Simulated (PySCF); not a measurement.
# Telling isomers of C$_{5}$H$_{6}$Cl$_{3}$NSi apart by NMR

All values are calculated (PySCF 2.14.0 with density-fitted response routines): NMR shieldings at PBE0/pcSseg-1/GIAO, geometry: GFN2-xTB. No solvent model, a single conformation, rapidly exchanging positions averaged, no relativistic terms.

Scale: TMS for 1H (σref 31.72) and 13C (σref 186.93) (reference shieldings calculated alike). Where no couplings were computed, multiplicities follow the n + 1 count of equivalent neighbours, and m marks all less simple cases (inequivalent or close neighbours, rings, F or P nearby). Shifts are as computed. Against solution values, carbons near 30 ppm lie about +3 ppm off and those near 130 ppm about +5 ppm; carbons on Cl a further +6 ppm. Of 1309 compounds with measured shifts, 239 miss one by over three times the rms of a fit or turn the order of signals round; such compounds aren't used in these exercises. Carbons bonded to Cl come out too deshielded. OH and NH positions are gas-phase values without hydrogen bonding to other molecules.

(1) Tabulate the signals of `C=N[Si@](Cl)(C#CC)C(Cl)Cl`, `[H]/N=C(\CC#C[SiH3])C(Cl)(Cl)Cl` and their relative energies.

(2) What is the quickest way to tell C=N[Si@](Cl)(C#CC)C(Cl)Cl from [H]/N=C(\CC#C[SiH3])C(Cl)(Cl)Cl?

Answers

(1) 
```tsv
SMILES	carbon types	δC	δH	E rel. (kcal/mol)
C=N[Si@](Cl)(C#CC)C(Cl)Cl	2×C 1×CH 1×CH2 1×CH3	177.3, 115.4, 78.4, 74.3, 5.6	8.74 (m, 1H), 8.65 (m, 1H), 5.58 (s, 1H), 2.14 (s, 3H)	0.0
[H]/N=C(\CC#C[SiH3])C(Cl)(Cl)Cl	4×C 1×CH2	171.4, 122.9, 110.2, 89.5, 26.5	12.66 (br s, 1H), 4.34 (s, 3H), 3.87 (s, 2H)	60.0
```

Energies are electronic energies at PBE0/pcSseg-1 on these geometries, without zero-point or thermal terms, each for the one conformer computed, which needn't be the lowest.

(2) Both give the same number of carbon signals, but DEPT or the intensities differ. The first has a C=N carbon (CH2) at 177.3 ppm, the second a propargylic sp3 CH2 at 26.5 ppm. Their most deshielded carbons lie at 177.3 and 171.4 ppm. In the proton spectra the most deshielded non-exchanging signals are 8.74 (m, 1H) and 4.34 (s, 3H).

Timing: of two timed runs behind this (PBE0/pcSseg-1 NMR shielding; inputs of 16 atoms), the shorter needed 57 s of wall time and the longer 59 s, on one thread of Arm Neoverse V1 or Arm Neoverse V2. The hosts were shared with other jobs.
